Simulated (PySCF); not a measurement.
**Static response to an electric field**

Compound: C5H7NO2Si.
Structure used (GFN2-xTB), in Å, numbered top down from 1:
```xyz
16
C5H7NO2Si angstrom
C     -2.8627    0.4314   -0.2968
N     -1.9639    0.3423    0.5730
C     -0.6515    0.0363    0.3456
C     -0.2169   -1.1631   -0.0636
C      1.2438   -1.4916   -0.1530
O      2.0448   -0.5305   -0.8340
C      1.9963    0.7638   -0.4883
O      2.7363    1.5452   -1.0339
Si     0.6664    1.3248    0.7877
H     -3.8651    0.6728    0.0266
H     -2.6985    0.2972   -1.3682
H     -0.9077   -1.9623   -0.2937
H      1.6644   -1.6472    0.8515
H      1.3882   -2.4103   -0.7259
H      0.2628    2.6962    0.5110
H      1.1557    1.1038    2.1506
```

Level: wB97X-D/def2-SVPD (PySCF), static field, nuclei fixed, core orbitals frozen in the response. The polarisability tensor in these axes (au):

```
x   115.60  -2.76  -1.35
y    -2.76  98.59   5.18
z    -1.35   5.18  79.63
```

Q: What are the eigenvalues, a third of the trace, and Δα (Δα² = ½Σ(αi − αj)² over the three pairs)?

A: Principal values 78.30, 99.35 and 116.17 au; mean 97.94 au = 14.51 Å³ = 16.15 × 10⁻⁴⁰ C²·m²/J; Δα = 32.87 au (34 % of the mean).

Q: What is the dipole moment, and where does it point?

A: (-3.75, -2.07, 1.20) D, 4.45 D in size, pointing from the negative to the positive side. Measured along this direction, the outermost atoms are O8 at the negative end and H10 at the positive end.

Q: What would n − 1 = 2πNα be for an ideal gas of these molecules at 350 K and 1 atm, electronic part alone?

A: N = p/kT = 2.0968 × 10¹⁹ cm⁻³, so n − 1 = 2π × N × 14.51 × 10⁻²⁴ cm³ = 1912 × 10⁻⁶ at long wavelengths, for an ideal gas.

Q: Sum over states: ᾱ = Σ f/ω², ω in Eh. What share falls to these 8 lowest TDDFT singlets (eV, f)? 4.46, 0.0216; 4.70, 0.0055; 5.55, 0.1149; 6.12, 0.0200; 6.39, 0.0167; 6.61, 0.0830; 6.79, 0.0033; 6.83, 0.0098.

A: They add up to 6.07 au, 6.2 % of the 97.94 au; the largest single term is 2.76 au, from the state at 5.55 eV. Terms in order: 0.80, 0.18, 2.76, 0.40, 0.30, 1.41, 0.05, 0.16 au. Higher excitations give the rest. The strengths listed sum to 0.275.

Q: Find the Langevin capture rate constant for NO+ (29.998 u) meeting this molecule (141.025 u), k = 2.342 × 10⁻⁹ cm³/s × √(α in Å³ / reduced mass in u).

A: The reduced mass is 24.74 u, so k = 1.79 × 10⁻⁹ cm³/s. The formula leaves out the permanent dipole, which adds to the capture rate.

Q: Along which axes do the principal values lie, and how far do the nuclei extend along each?

A: Largest value along (0.98, -0.17, -0.06), where the nuclei span 6.40 Å; middle along (0.18, 0.95, 0.24), 4.96 Å; least along (0.02, -0.25, 0.97), 3.28 Å. The response follows the extents in order.

Q: Rayleigh depolarisation ratio (linearly polarised light, static tensor)?

A: ρ = 3Δα²/(45ᾱ² + 4Δα²) = 3241.0/(431646 + 4321.3) = 0.00743.

Geometry: GFN2-xTB, one conformer, isolated molecule.

These values come from a run that also computed excited states. The run took 70 s of wall time on one thread, Arm Neoverse V2 (aarch64), shared host with 96 logical CPUs at a one-minute load of 32, and the process peaked at 1.1 GiB of memory.

The pairwise dispersion term of wB97X-D wasn't added to the energies; at a given geometry it leaves orbitals and properties as they are.
